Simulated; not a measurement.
Ar V, configuration [He] 2s2 2p4 3s2 3p2 3d2 (not the ground configuration). Method: scalar-relativistic Kohn-Sham, r2SCAN, spin-unpolarised, spherical densities, finite nucleus; meta-GGA in the generalised Kohn-Sham scheme; Fermi nuclear charge, rms radius 3.4274 fm; computed with a radial shooting solver on a logarithmic mesh with Libxc functionals.

Unscreened Slater integrals over Kohn-Sham orbitals (eV). Empty in this configuration: 4s.

F0(3d,3d): 19.524
F2(3d,3d): 9.6133
F4(3d,3d): 6.1097
F0(3d,3p): 19.818
F2(3d,3p): 9.7916
G1(3d,3p): 11.936
G3(3d,3p): 7.4524
F0(3d,3s): 20.193
G2(3d,3s): 9.3037
F0(3d,2p): 26.027
F2(3d,2p): 5.4007
G1(3d,2p): 4.0690
G3(3d,2p): 2.3089
F0(3d,4s): 11.078
G2(3d,4s): 1.2478
F0(3p,3p): 20.279
F2(3p,3p): 10.343
F0(3p,3s): 20.647
G1(3p,3s): 13.839
F0(3p,2p): 27.247
F2(3p,2p): 5.5722
G0(3p,2p): 2.1985
G2(3p,2p): 2.2941
F0(3p,4s): 11.158
G1(3p,4s): 1.0051
F0(3s,3s): 21.050
F0(3s,2p): 27.764
G1(3s,2p): 2.3324
F0(3s,4s): 11.218
G0(3s,4s): 0.73091
F0(2p,2p): 70.223
F2(2p,2p): 33.033
F0(2p,4s): 12.493
G1(2p,4s): 0.45767
F0(4s,4s): 8.9519

Derived for the open shells (J is the average intra-shell exchange parameter used in DFT+U). 2p: J = F2/5 = 6.607 eV; in LS coupling 1D lies 6 F2/25 = 7.928 eV above 3P. 3p: J = F2/5 = 2.069 eV; in LS coupling 1D lies 6 F2/25 = 2.482 eV above 3P. 3d: Racah B = F2/49 - 5 F4/441 = 0.1269 eV, C = 35 F4/441 = 0.4849 eV, C/B = 3.82, F4/F2 = 0.636, J = (F2 + F4)/14 = 1.123 eV.

The run behind this needed 0.07 s of wall time on one thread (processor not recorded).
